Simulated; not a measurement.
Energy difference R1 → P1 + P2, each structure at its B3LYP-D3(BJ)/def2-TZVP stationary point, reached from a drawn start (curvature not checked).
R1, FH7OSi2 (SMILES F.[SiH3]O[SiH3]) (charge 0, multiplicity 1):
```xyz
11

Si     1.52208    -0.11432     0.51886
O     -0.00452    -0.06057    -0.14242
Si    -1.49408     0.48762     0.35895
H      2.40365    -0.74260    -0.48070
H      1.96711     1.26259     0.82522
H      1.48361    -0.91060     1.76476
H     -1.89032    -0.23727     1.58587
H     -2.44240     0.22456    -0.73764
H     -1.40676     1.93592     0.64636
F     -0.08293    -1.10662    -2.60206
H     -0.05535    -0.73881    -1.73721
```
P1, FH3Si (SMILES F[SiH3]) (charge 0, multiplicity 1):
```
atom    x (Å)    y (Å)    z (Å)
----  -------  -------  -------
Si    -0.0423   0.0011  -0.0093
F      1.5255  -0.0401   0.3368
H     -0.3834   1.3689  -0.4504
H     -0.3045  -0.9741  -1.0873
H     -0.7954  -0.3558   1.2102
```
P2: H4OSi (SMILES O[SiH3]), charge 0, multiplicity 1.

P less R. No zero-point or thermal terms. One arrangement of each flexible species, with no search for the lowest. No counterpoise correction.

Frozen-core correlation throughout. CBS(a, b) extrapolates the correlation energy as X⁻³ and adds the Hartree–Fock energy of set b.

Programs: an electronic-structure code with Gaussian orbitals. Each number belongs to the level named beside it.

What reaction energy does MP2/CBS(aug-cc-pV(T+d)Z, aug-cc-pV(Q+d)Z) + ΔCCSD(T)/aug-cc-pV(T+d)Z give?

41 meV

What reaction energy does HF/aug-cc-pV(Q+d)Z give?

-196 meV

What is the computed reaction energy (B3LYP/def2-TZVPPD)?

-94 meV
